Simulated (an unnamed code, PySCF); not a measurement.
C₃H₇O, charge +1. Atoms are numbered in the order given.

```xyz
11

C      1.2891    -0.5065     0.4317
C      0.0116     0.0513    -0.0342
C     -1.2895    -0.5423     0.3226
O      0.0902     1.0898    -0.7707
H      1.1935    -0.9258     1.4444
H      1.5257    -1.3594    -0.2378
H      2.1040     0.2257     0.3600
H     -2.1213    -0.1795    -0.2984
H     -1.4888    -0.2781     1.3806
H     -1.2308    -1.6421     0.2936
H     -0.7708     1.4250    -1.0972
```
Charge +1, spin multiplicity 1.

Coordinates come from a B3LYP-D3(BJ)/def2-SVP optimisation. The isomer is the one that the SMILES or the coordinates give; other isomers of the formula were not compared.

Vertical ionisation energy (IE) and electron affinity (EA) in eV. Rows of orbital energies are one-electron estimates. Where ΔSCF, EOM or ADC give a negative EA the extra electron is unbound and the value depends on the basis.

| level | IE | EA |
|---|---|---|
| −ε(HOMO), −ε(LUMO), B3LYP/def2-TZVP (PySCF) | 16.27 | 8.16 |
| −ε(HOMO), −ε(LUMO), PBE/def2-TZVP (PySCF) | 14.89 | 8.98 |
| ΔSCF, PBE0/def2-SVPD (unnamed code), final states of multiplicity 2 and 2 | 18.94 | 5.75 |
| ΔSCF, PBE/def2-SVPD (unnamed code), final states of multiplicity 2 and 2 | 18.44 | 5.62 |

Problem. What vertical singlet–triplet gap does ΔSCF give with PBE0/def2-SVPD (unnamed code) and with PBE/def2-SVPD (unnamed code)? (Estimate from the structure and the level; the computed values follow.)

Solution. 5.84 and 5.62 eV (triplet above singlet where positive).
